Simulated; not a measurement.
input.yaml

```yaml
crystal:
  periodic: [false, false, false]
  atoms:
    - { symbol: B, position_ang: [0.0, 0.0, 0.0] }
    - { symbol: H, position_ang: [0.0, 0.0, 1.54] }
    - { symbol: O, position_ang: [1.2211, 0.0, -0.705] }
    - { symbol: H, position_ang: [1.5209, -0.9519, -0.8599] }
    - { symbol: Cl, position_ang: [-1.6108, 0.0, -0.93] }
    - { symbol: O, position_ang: [-0.2139, 1.6086, 0.5392] }
    - { symbol: Al, position_ang: [-1.7146, 2.5509, 0.3706] }
    - { symbol: H, position_ang: [-2.9671, 1.9092, -0.3024] }
    - { symbol: H, position_ang: [-1.7772, 4.0185, 0.8959] }
    - { symbol: H, position_ang: [-0.1135, 0.8538, 1.537] }
basis:
  gaussian: { orbitals: def2-SVP }
hamiltonian:
  xc: r2scan
  dispersion: d4
relax:
  f_tol: 0.15
  max_steps: 25
  restrain:
    - { distance: [0, 5], at: 1.41, k: 30.0 }
    - { distance: [9, 1], at: 0.66, k: 30.0 }
    - { distance: [0, 1], at: 2.39, k: 30.0 }
    - { distance: [9, 5], at: 2.21, k: 30.0 }
```

Launched with:

```bash
$ dft run input.yaml --threads 4 --pin off --max-ram 5120MiB --backend cpu --events-out ev --progress --plain --runs-dir out
```

Hardware: 4 threads of Arm Neoverse V2 (shared host).

Question: Roughly how long does this run take, and how much memory?

Answer: 35 s, with a peak of 0.18 GiB, for 16 ionic steps.
